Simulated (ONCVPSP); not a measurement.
## Pseudopotentials across the periodic table

Generated with ld1.x 7.5 (TM, RRKJ, ultrasoft, PAW), atompaw 4.2 or ONCVPSP 4.0.1. The cutoff is in Ry: for ld1.x and atompaw files where the sum of valence levels is converged to 10 mRy in a Bessel basis, for ONCV files where the hardest occupied wave has 1 mHa per electron of residual kinetic energy. The error is the largest all-electron minus pseudo excitation energy over each file’s own four to seven test configurations (ionisations up to +4, promotions, holes and added fractions of an electron), all of which were solved. The labels leave out finer settings (local radius, basis sizes, second energies), which also bear on the numbers. Spin-polarised tests are not counted. The rows are a selection from randomly drawn settings: files with unsolved tests, undetermined cutoffs or missed reference levels are left out.

A true bound ghost makes a file unfit for plane-wave use even where its test errors are small: the radial tests pick states by their node count and pass the ghost by.

| element | potential | cutoff (Ry) | largest error (meV) | bound ghosts |
| --- | --- | --- | --- | --- |
| Ne | ONCV, PBE, scalar-relativistic, rc 0.50/0.75/0.75 (spd), local smoothed, core correction yes, reference 2s2 2p6, qcut 15.8/10.5/11.8, projectors 1/2/2 | 477 | +181 | none |
| Ca | ONCV, LDA (Perdew-Wang 92), scalar-relativistic, rc 1.65/2.45/2.55 (spd), local smoothed, core correction yes, reference 3s2 3p6 4s1.5 4p0.5, qcut 7.4/6.6/4.2, projectors 3/2/2 | 36 | +75 | none |
| Br | ONCV, BLYP, scalar-relativistic, rc 1.25/1.55/0.70 (spd), local smoothed, core correction no, reference 3d10 4s2 4p3, qcut 5.5/5/21, projectors 3/2/2 | 366 | +13 | s, p |
| Te | ONCV, PBE, scalar-relativistic, rc 1.35/1.35/0.95 (spd), local smoothed, core correction no, reference 4s2 4p6 4d10 5s2 5p3, qcut 8.9/8.7/8.5, projectors 3/2/2 | 390 | -11 | none |
| Xe | ONCV, revPBE, scalar-relativistic, rc 1.20/1.10/1.45 (spd), local smoothed, core correction yes, reference 4s2 4p6 4d10 5s2 5p6, qcut 7.6/11.2/9.1, projectors 2/3/1 | 101 | -261 | none |
| Ho | ONCV, PBE, scalar-relativistic, rc 2.45/2.25/3.55 (spd), local smoothed, core correction no, reference 5s2 5p6 5d1 6s1, qcut 6.2/6.6/4.3, projectors 2/3/2 | 19 | +78 | none |
| Os | ONCV, PBEsol, scalar-relativistic, rc 1.40/2.00/1.45/0.75 (spdf), local smoothed, core correction no, reference 4f14 5s2 5p6 5d6 6s2, qcut 7.7/8.7/5.7/20, projectors 2/2/2/2 | 920 | -14 | s, p, d |
| Ra | ONCV, LDA (Perdew-Zunger), scalar-relativistic, rc 3.90/2.70/4.00 (spd), local smoothed, core correction yes, reference 6p6 7s2, qcut 1.3/6.1/2.3, projectors 2/2/2 | 23 | +1.8 | none |

(1) Fill in the row for Ta: ONCV, LDA (Perdew-Zunger), scalar-relativistic, rc 1.90/2.10/2.05 (spd), local smoothed, core correction yes, reference 5s2 5p6 5d3 6s2, qcut 6.8/7.5/4.1, projectors 3/1/2.

Answers

(1) cutoff 53 Ry, largest error -14 meV, bound ghosts: none.

Run times: 9 timed runs behind this needed 4 to 7.5 s of wall time each (median 5.4 s), on one thread (processor not recorded).
